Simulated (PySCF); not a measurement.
A geometry optimisation on `[CH3][Pd]([C]#N)(<-[P](F)(F)F)<-[P](F)(F)F` (trans-PdMe(PF3)2(CN)).

Method: PBE0-D3(BJ)/def2-SVP geometry optimisation, gas phase, def2 core potentials past Kr (PySCF 2.14.0). Start geometry: GFN2-xTB. The input is one job of a driver script: a line of settings, then coordinates in Å.

Input:
```
{"job": {"xc": "PBE0", "basis": "def2-SVP", "d3": "d3bj", "grid": 1, "maxiter": 30, "shake": 0.03, "kind": "geom"}, "charge": 0, "multiplicity": 1}
Pd    -0.293780    -0.081190    -0.044890
C      1.728480    -0.025980    -0.131150
H      1.973910    -0.016280    -1.212240
H      2.309430    -0.882970     0.327290
H      2.188540     0.851150     0.308220
P     -0.317650     2.177980    -0.102610
F      0.903160     2.969240    -0.761500
F     -0.159800     2.893730     1.291420
F     -1.444390     3.110440    -0.611700
C     -2.408670    -0.002520     0.030610
N     -3.574260    -0.001700     0.073630
P     -0.246800    -2.160680     0.140790
F      0.754850    -2.982020    -0.652950
F     -1.482310    -3.164300    -0.170440
F      0.036530    -2.761010     1.559520
```

Output:
```
step   0  E = -1540.82366056  max force = 0.057861
step   1  E = -1540.84277906  max force = 0.021618
step   2  E = -1540.84458617  max force = 0.013676
step   3  E = -1540.84581575  max force = 0.005076
step   4  E = -1540.84601780  max force = 0.002465
step   5  E = -1540.84609324  max force = 0.001306
step   6  E = -1540.84611236  max force = 0.001649
step   7  E = -1540.84612092  max force = 0.002764
step   8  E = -1540.84615611  max force = 0.002214
step   9  E = -1540.84621826  max force = 0.001538
step  10  E = -1540.84623890  max force = 0.000673
step  11  E = -1540.84624761  max force = 0.000430
optimisation converged
```

Energies in Eh; «max force» is the largest Cartesian gradient component in Eh/bohr.

Give the first gradient maximum in eV/Å.

With 1 Eh/bohr = 51.422 eV/Å, 2.975 eV/Å.

Summary of the converged run: final energy -1540.84625 Eh after 11 steps; dipole 5.19 D.

Where do the atoms end?

0.097 Å rms from the input after alignment:
```
atom  x, y, z in Å
Pd1   -0.3527   -0.0087    0.0024
C2     1.7449    0.0068   -0.1224
H3     2.0032    0.1064   -1.1882
H4     2.2059   -0.9114    0.2671
H5     2.1872    0.8482    0.4293
P6    -0.2992    2.2149    0.1396
F7     0.8208    2.9973   -0.6442
F8    -0.0767    2.8143    1.5763
F9    -1.5417    3.0526   -0.3159
C10   -2.3686   -0.0252    0.1097
N11   -3.5302   -0.0371    0.1781
P12   -0.2477   -2.2270   -0.0892
F13    0.8331   -2.8959   -1.0193
F14   -1.4990   -3.0527   -0.5415
F15    0.0880   -2.9586    1.2621
```

How long does this job take on one thread, Arm Neoverse V2 (aarch64), shared host with 96 logical CPUs at a one-minute load of 47? And the peak memory of the process?

About 7.1 min, with 1.3 GiB resident at the peak, the Python interpreter and its libraries included.
Labels such as C1 count atoms from 1, the log's own numbers from 0.
